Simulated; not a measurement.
The praseodymium ion Pr+, 58 electrons, occupied as [Xe] 4f3 6s1. All-electron calculation, non-relativistic Kohn-Sham, r2SCAN, spin-polarised, spherical densities, point nucleus; open shells are filled with parallel spins first (spin-orbit coupling, left out, can overturn this in heavy ions); meta-GGA in the generalised Kohn-Sham scheme; relativity is left out, which matters for an element this heavy. Program: a radial shooting solver on a logarithmic mesh with Libxc functionals.

Normalised radial functions P(r) = r R(r), r in bohr:

r	5s down
0.003956	0.0782
0.004605	0.0874
0.005361	0.0969
0.006241	0.1064
0.007324	0.1162
0.008527	0.1245
0.009926	0.1312
0.01156	0.1353
0.01345	0.1358
0.01579	0.1311
0.01838	0.1200
0.0214	0.1013
0.02491	0.0739
0.029	0.0372
0.03403	-0.0107
0.03961	-0.0629
0.04612	-0.1177
0.05369	-0.1686
0.0625	-0.2073
0.07335	-0.2241
0.08539	-0.2077
0.0994	-0.1536
0.1157	-0.0620
0.1347	0.0571
0.1568	0.1825
0.184	0.2880
0.2143	0.3280
0.2494	0.2832
0.2904	0.1482
0.338	-0.0542
0.3967	-0.2838
0.4618	-0.4453
0.5376	-0.4873
0.6259	-0.3770
0.7286	-0.1284
0.8551	0.2178
0.9954	0.5446
1.159	0.7962
1.349	0.9221
1.571	0.9121
1.843	0.7833
2.146	0.5981
2.498	0.4051
2.908	0.2421
3.385	0.1256
3.941	0.0558
4.625	0.0194
5.384	0.0052
6.268	0.0011
7.297	0.0002
8.495	0.0000
9.968	0.0000
11.6	0.0000
13.51	0.0000

5s down: eigenvalue -41.080 eV, 4 radial nodes at r = 0.0329, 0.126, 0.326, 0.775 bohr, <r> = 1.61 bohr, 90 % of the charge inside 2.32 bohr.

Run time: the calculation behind this took 0.19 s on one thread (processor not recorded).
